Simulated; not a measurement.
The gradient vanishes at this geometry of C2H8AlN (drawn as NC[CH2][AlH2]) (point group Cs).

```xyz
12

N     -2.0048     0.8187     0.1010
C     -0.6794     0.3784     0.5583
C      0.2685    -0.2030    -0.5044
Al     2.0549    -0.8030     0.0894
H     -2.4916     0.0351    -0.3429
H     -1.8969     1.5272    -0.6300
H     -0.2033     1.2422     1.0511
H     -0.8426    -0.3620     1.3589
H     -0.2124    -1.0639    -1.0096
H      0.4261     0.5356    -1.3151
H      3.0775    -1.4165    -0.9788
H      2.5040    -0.6887     1.6221
```
Charge 0, spin multiplicity 1.

Task: Is this stationary point a minimum or a saddle point for PBE/def2-TZVP, restricted as run? Give the evidence from the Hessian.

Result: Minimum. Vibrational wavenumbers (cm⁻¹): 49, 106, 147, 266, 350, 454, 464, 642, 642, 766, 812, 831 (the lowest ones). Another start of this set ends 18.4 kcal/mol lower at this level (bonds 1 Al–C, 2 Al–H, 1 Al–N, 1 C–C, 4 C–H, 1 C–N, 2 H–N; C1).
